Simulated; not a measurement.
Two members of one family (Series CdX2), computed with an electronic-structure code in the gas phase; def2 core potentials for Cd, no spin–orbit coupling. The two geometries come from different levels. Binding counts from free atoms in the multiplicity of their measured ground term, without zero-point energy. A dash marks a value that wasn't run or was left out as unsound. The structures are stationary points that may keep the symmetry of their start. Remarks come from the PBE and PBE0 runs and from stability tests at other levels; not every state was tested. HOMO above LUMO (over both spins in singlets and doublets, within one spin in higher multiplets; at PBE or PBE0), or a gap under 0.15 eV within one spin, warns that the state may not be the lowest or that an electron is smeared out.

First: Cd(OH)2 (singlet, charge 0, PBE0-D4/def2-TZVP geometry).

```csv
atom,x (Å),y (Å),z (Å)
Cd1,0.1531,0.0392,-0.0738
O2,-0.5884,1.6053,-0.9856
H3,-1.1504,2.1313,-0.4117
O4,1.0518,-1.4847,0.7637
H5,0.5339,-2.2911,0.7075
```

```tsv
level	HOMO (eV)	LUMO (eV)	gap (eV)	vertical IE (eV)	vertical triplet (eV)	binding per atom (eV)
PBE-D4/def2-TZVP	-6.50	-2.31	4.19	9.93	4.19	2.89
revPBE-D4/def2-TZVP	-6.40	-2.20	4.20	–	–	2.77
r2SCAN-D4/def2-TZVP	-6.81	-2.03	4.78	10.03	4.36	2.83
B97M-V/def2-TZVP	-6.87	-2.21	4.66	–	–	2.77
PBE0-D4/def2-SVP	-7.77	-1.19	6.58	–	–	2.72
```

Metal–donor distances: 2 × O 1.96 Å. Remarks: gap within one spin near zero at PBE or PBE0 (+1 doublet), gap within one spin near zero at PBE or PBE0 (triplet).

Second: Cd(CN)2 (singlet, charge 0, r2SCAN-D4/def2-SVP geometry).

```xyz
5

Cd   -0.001   -0.006   -0.003
C     1.675   -0.688    0.941
N     2.633   -1.072    1.484
C    -1.675    0.683   -0.945
N    -2.632    1.084   -1.477
```

Estimate how these quantities change from the first to the second (second minus first).


```json
{"level": "PBE-D4/def2-TZVP", "Δ HOMO (eV)": "-2.03", "Δ LUMO (eV)": "-0.73", "Δ gap (eV)": "1.29", "Δ vertical IE (eV)": "1.56", "Δ vertical triplet (eV)": "1.37", "Δ binding per atom (eV)": "1.82"}
{"level": "revPBE-D4/def2-TZVP", "Δ HOMO (eV)": "-2.04", "Δ LUMO (eV)": "-0.72", "Δ gap (eV)": "1.32", "Δ vertical IE (eV)": "–", "Δ vertical triplet (eV)": "–", "Δ binding per atom (eV)": "1.75"}
{"level": "r2SCAN-D4/def2-TZVP", "Δ HOMO (eV)": "-2.11", "Δ LUMO (eV)": "-0.79", "Δ gap (eV)": "1.32", "Δ vertical IE (eV)": "1.66", "Δ vertical triplet (eV)": "1.17", "Δ binding per atom (eV)": "1.57"}
{"level": "B97M-V/def2-TZVP", "Δ HOMO (eV)": "-1.97", "Δ LUMO (eV)": "-0.72", "Δ gap (eV)": "1.25", "Δ vertical IE (eV)": "–", "Δ vertical triplet (eV)": "–", "Δ binding per atom (eV)": "1.60"}
{"level": "PBE0-D4/def2-SVP", "Δ HOMO (eV)": "-2.13", "Δ LUMO (eV)": "-0.91", "Δ gap (eV)": "1.22", "Δ vertical IE (eV)": "–", "Δ vertical triplet (eV)": "–", "Δ binding per atom (eV)": "1.77"}
```

Metal–donor distances: 2 × C 2.04 Å.

Run times: 22 timed runs behind this (inputs of 5 atoms) needed 0.6 to 55 s of wall time each (median 1.9 s), on 4 threads of Arm Neoverse V1 or Arm Neoverse V2. For example: PBE0-D4/def2-SVP single point (2 runs), 0.65 to 0.85 s each; revPBE-D4/def2-TZVP single point (2 runs), 0.6 to 1 s each; PBE-D4/def2-TZVP single point (6 runs), 0.7 to 15 s each; B97M-V/def2-TZVP single point (2 runs), 2.6 to 3.8 s each; r2SCAN-D4/def2-SVP relaxation, 4.9 s; PBE0-D4/def2-TZVP relaxation, 8 s. Launch command: `dft run in.yaml --threads 4 --pin off --events-out ev --progress --plain --max-ram 3916MiB`. Each time covers all that its run computed. The hosts were shared, so the times are rough. The program was a development build.
